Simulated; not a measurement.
The numbers below are computed, except where a source is named.
Pr II, 58 electrons, occupied as [Xe] 4f3 6s0.75 5d0.25 (fractional occupations, a model configuration). Level of theory: scalar-relativistic Kohn-Sham, PBE, spin-polarised, spherical densities, point nucleus; open shells are filled with parallel spins first (spin-orbit coupling, left out, can overturn this in heavy ions) (a radial shooting solver on a logarithmic mesh with Libxc functionals).

Normalised radial functions P(r) = r R(r), r in bohr:

r,6s up
0.0008483,0.0106
0.0009876,0.0121
0.00115,0.0137
0.001338,0.0155
0.001571,0.0177
0.001828,0.0199
0.002129,0.0224
0.002478,0.0251
0.002885,0.0280
0.003358,0.0311
0.00391,0.0344
0.004552,0.0377
0.005341,0.0412
0.006218,0.0444
0.007239,0.0473
0.008427,0.0495
0.009811,0.0510
0.01142,0.0512
0.0133,0.0498
0.01548,0.0463
0.01816,0.0399
0.02115,0.0309
0.02462,0.0187
0.02866,0.0035
0.03336,-0.0143
0.03884,-0.0336
0.04522,-0.0528
0.05264,-0.0693
0.06177,-0.0804
0.07191,-0.0814
0.08372,-0.0703
0.09746,-0.0456
0.1135,-0.0086
0.1321,0.0361
0.1538,0.0798
0.179,0.1114
0.2101,0.1189
0.2446,0.0934
0.2847,0.0364
0.3315,-0.0410
0.3859,-0.1177
0.4492,-0.1680
0.5229,-0.1697
0.6088,-0.1137
0.7144,-0.0036
0.8317,0.1209
0.9682,0.2273
1.127,0.2819
1.312,0.2634
1.528,0.1689
1.778,0.0145
2.07,-0.1693
2.43,-0.3552
2.828,-0.4912
3.293,-0.5659
3.833,-0.5712
4.463,-0.5119
5.195,-0.4084
6.048,-0.2901
7.041,-0.1816
8.262,-0.0945
9.619,-0.0424
11.2,-0.0157
13.04,-0.0047

6s up: eigenvalue -8.191 eV, 5 radial nodes at r = 0.0296, 0.117, 0.307, 0.718, 1.80 bohr, <r> = 4.07 bohr, 90 % of the charge inside 5.88 bohr.

The run behind this took 0.33 s (wall time) on one thread (processor not recorded).
